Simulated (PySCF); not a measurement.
The aim was a calculation of C₃H₇ (SMILES [CH2]CC), doublet, at a GFN2-xTB geometry with SVWN5/pcseg-1 in PySCF.

Input for PySCF:
```python
from pyscf import gto, scf, dft

mol = gto.M(
    atom='''
C     0.00859981    0.11875871    0.57248872
C    -0.00143965    1.27626184   -0.33631803
C    -0.00626636   -1.21946615   -0.19912254
H    -0.87341984    0.13932142    1.21910748
H     0.90303160    0.13749860    1.20008292
H    -0.00400951   -2.05308670    0.49917252
H     0.91665154    1.68468422   -0.71181277
H    -0.92204222    1.61701380   -0.76917593
H    -0.89542612   -1.28462620   -0.82122352
H     0.86985171   -1.29413156   -0.83843964
''',
    basis='pcseg-1',
    spin=1,
    verbose=4,
)

mf = dft.UKS(mol)
mf.xc = 'lda,vwn'
mf.disp = 'd3-bj'
mf.kernel()
mf.analyze()
```

Output, abridged:

```
number of NR cGTOs = 77
basis = pcseg-1
ecp = {}

******** <class 'pyscf.dft.uks.UKS'> ********
method = UKS
initial guess = minao
damping factor = 0
level_shift factor = 0
DIIS = <class 'pyscf.scf.diis.CDIIS'>
diis_start_cycle = 1
diis_space = 8
diis_damp = 0
SCF conv_tol = 1e-09
SCF conv_tol_grad = None
SCF max_cycles = 50
direct_scf = True
direct_scf_tol = 1e-13
number electrons alpha = 13  beta = 12
XC library pyscf.dft.libxc version 7.1.2
    S. Lehtola, C. Steigemann, M. J. T. Oliveira, and M. A. L. Marques,  SoftwareX 7, 1–5 (2018)
XC functionals = lda,vwn
    P. A. M. Dirac,  Math. Proc. Cambridge Philos. Soc. 26, 376 (1930)
    F. Bloch,  Z. Phys. 57, 545 (1929)
    S. H. Vosko, L. Wilk, and M. Nusair,  Can. J. Phys. 58, 1200 (1980)
radial grids:
    Treutler-Ahlrichs [JCP 102, 346 (1995); DOI:10.1063/1.469408] (M4) radial grids

becke partition: Becke, JCP 88, 2547 (1988); DOI:10.1063/1.454033
pruning grids: <function nwchem_prune>
grids dens level: 3
symmetrized grids: False
atomic radii adjust function: <function treutler_atomic_radii_adjust>
small_rho_cutoff = 0
Set gradient conv threshold to 3.16228e-05
tot grids = 111016
Traceback (most recent call last):
  File "input.py", line 24, in <module>
    mf.kernel()
  File "<string>", line 2, in kernel
  File "site-packages/pyscf/scf/hf.py", line 2099, in scf
  File "site-packages/pyscf/scf/hf.py", line 133, in kernel
  File "site-packages/pyscf/scf/hf.py", line 311, in energy_tot
  File "site-packages/pyscf/scf/dispersion.py", line 256, in check_disp
ValueError: Unknown dispersion version d3-bj.
```

Problem. Find the mistake and give the fix.

Solution. The dispersion key is misspelt. The program stops before any SCF cycle: `ValueError: Unknown dispersion version d3-bj.`. PySCF's spelling is d3bj, but the aim, plain SVWN5, has no dispersion correction. Mend: drop the line, as the mended run does.
```diff
 mf.xc = 'lda,vwn'
-mf.disp = 'd3-bj'
 mf.kernel()
```
The mended run converges to -117.28840 Eh.
